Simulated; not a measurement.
Reactions of CH6AlNO, SMILES `C[O][AlH][NH2]`.

Program: an electronic-structure code. Geometries: PBE0-D4/def2-TZVP. ΔE: electronic, gas phase. CCSD(T)/CBS adds triple-zeta CCSD(T) − MP2 to the extrapolated MP2 energy (def2 sets, frozen cores). Small cases extrapolate CCSD(T) itself. Functionals use def2-TZVPP. No spin–orbit coupling; open shells (•) take unrestricted orbitals. Bonds to Ge are less sure, by a few kJ/mol each and by 10 to 20 or more in all where they break to atoms, as the def2 sets lack core-valence functions. Scalar relativity is left out up to krypton. One conformer a species, not always the lowest. Close contacts that the SMILES don't draw, and that count in the energies: Cl···Al 2.55 Å in `C[O][AlH][CH2]Cl`.

```
                                                                  reaction  CCSD(T)/CBS(def2) (kJ/mol)
                                  `C[O][AlH][NH2]` → `[NH2][AlH2]` + `C=O`                         241
                                `C[O][AlH][NH2]` → `[NH2][AlH]`• + `C[O]`•                         510
                                  `C[O][AlH][NH2]` → `C[O][Al][NH2]`• + H•                         380
                        `C[O][AlH][NH2]` + `BO` → `B[O][AlH][NH2]` + CH₃OH                           ?
     `C[O][AlH][NH2]` + `OC1=C(CCl)C1` → `C[O][AlH][CH2]Cl` + `NC1=C(O)C1`                         127
                                       `C[O][AlH][NH2]` → `C[NH][AlH][OH]`                         -17
`C[O][AlH][NH2]` + `[SiH3]N[SiH3]` → `[NH2][AlH][N]([SiH3])[SiH3]` + CH₃OH                           ?
     `C[O][AlH][NH2]` + `B[NH][GeH3]` → `B[N](C)[GeH3]` + `[NH2][AlH][OH]`                         -33
                                `C[O][AlH][NH2]` + H₂ → `C[O][AlH2]` + NH₃                           ?
                     `C[O][AlH][NH2]` + CH₃NH₂ → `C[NH][AlH][NH2]` + CH₃OH                          46
```

(1) Fill in the missing values. (An estimate is asked.)

Largest T1 diagnostic: 0.019, for `C[O]`•.

Extrapolated directly: `C[O][AlH][NH2]` → `[NH2][AlH2]` + `C=O`.

## Answers

(1) The calculation gave: `C[O][AlH][NH2]` + `BO` → `B[O][AlH][NH2]` + CH₃OH: -4.7 kJ/mol; `C[O][AlH][NH2]` + `[SiH3]N[SiH3]` → `[NH2][AlH][N]([SiH3])[SiH3]` + CH₃OH: +26.6 kJ/mol; `C[O][AlH][NH2]` + H₂ → `C[O][AlH2]` + NH₃: +74.6 kJ/mol.

Wall times of runs on species here (2 to 14 atoms): PBE0-D4/def2-TZVPP single point (23 runs), 0.05 to 6 s each on 2 to 4 threads; CCSD(T)/def2-TZVPP single point (23 runs), 0.1 s to 19 min each on 2 to 4 threads, plus one NVIDIA H100 GPU for 3 of the runs; PBE0-D4/def2-TZVP relaxation (23 runs), 0.15 to 83 s each on 2 to 4 threads, plus one NVIDIA H100 GPU for one of the runs; PBE0-D4/def2-TZVP vibrational analysis (19 runs), 0.15 s to 3.5 min each on 2 to 4 threads, plus one NVIDIA H100 GPU for one of the runs. They ran on various AMD EPYC and Arm Neoverse processors (where recorded). Some hosts and some GPUs were shared with other jobs. The program was a development build.
